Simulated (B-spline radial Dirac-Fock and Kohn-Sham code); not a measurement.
# Form factor and incoherent scattering function of No²³⁺

System: nobelium as No²³⁺ in the configuration [Xe] 4f14 5d10 6s1.

The run's input, task.json:

```json
{"items": [{
  "Z": 102,
  "q": 23,
  "cfg": [[1, 0, 2], [2, 0, 2], [2, 1, 6], [3, 0, 2], [3, 1, 6], [3, 2, 10], [4, 0, 2], [4, 1, 6], [4, 2, 10], [4, 3, 14], [5, 0, 2], [5, 1, 6], [5, 2, 10], [6, 0, 1]],
  "A": 259,
  "rrms": 5.8989,
  "do": ["scatter"],
  "s": [0.0, 0.05, 0.1, 0.15, 0.2, 0.25, 0.3, 0.35, 0.4, 0.45, 0.5, 0.6, 0.7, 0.8, 0.9, 1.0, 1.1, 1.2, 1.4, 1.6, 1.8, 2.0, 2.5, 3.0, 3.5, 4.0, 5.0, 6.0],
  "pz": [0, 0.1, 0.2, 0.3, 0.4, 0.5, 0.6, 0.8, 1.0, 1.2, 1.4, 1.6, 1.8, 2.0, 2.5, 3.0, 4.0, 5.0, 7.0, 10.0, 15.0, 20.0, 30.0, 40.0, 60.0, 100.0],
  "hv_scatter": [1000, 2000, 8047.8, 10000, 17479.3, 30000, 50000, 1000000]
}]}
```

Command: `python xray_run.py task.json out`

These are calculated numbers from an atomic code on a B-spline grid; the model is Dirac-Fock densities. f₀ is the Fourier transform of the spherical electron density, S the Waller-Hartree incoherent function, and s = sin θ/λ.

| s (Å⁻¹) | f₀ | S |
| --- | --- | --- |
| 0 | 79.000 | 0.000 |
| 0.05 | 78.772 | 0.203 |
| 0.1 | 78.094 | 0.793 |
| 0.15 | 76.993 | 1.719 |
| 0.2 | 75.505 | 2.909 |
| 0.25 | 73.680 | 4.285 |
| 0.3 | 71.577 | 5.772 |
| 0.35 | 69.258 | 7.313 |
| 0.4 | 66.785 | 8.868 |
| 0.45 | 64.219 | 10.414 |
| 0.5 | 61.615 | 11.942 |
| 0.6 | 56.483 | 14.936 |
| 0.7 | 51.677 | 17.842 |
| 0.8 | 47.352 | 20.650 |
| 0.9 | 43.554 | 23.346 |
| 1 | 40.254 | 25.918 |
| 1.1 | 37.380 | 28.353 |
| 1.2 | 34.852 | 30.633 |
| 1.4 | 30.540 | 34.670 |
| 1.6 | 26.896 | 38.053 |
| 1.8 | 23.748 | 40.962 |
| 2 | 21.066 | 43.574 |
| 2.5 | 16.360 | 49.319 |
| 3 | 13.785 | 54.213 |
| 3.5 | 12.105 | 58.208 |
| 4 | 10.616 | 61.297 |
| 5 | 7.925 | 65.568 |
| 6 | 6.116 | 68.470 |

f₀ starts at the number of electrons, 79, and has fallen to half at s ≈ 1.03 Å⁻¹. The sum of ⟨r²⟩ over the electrons is 12.44 bohr².
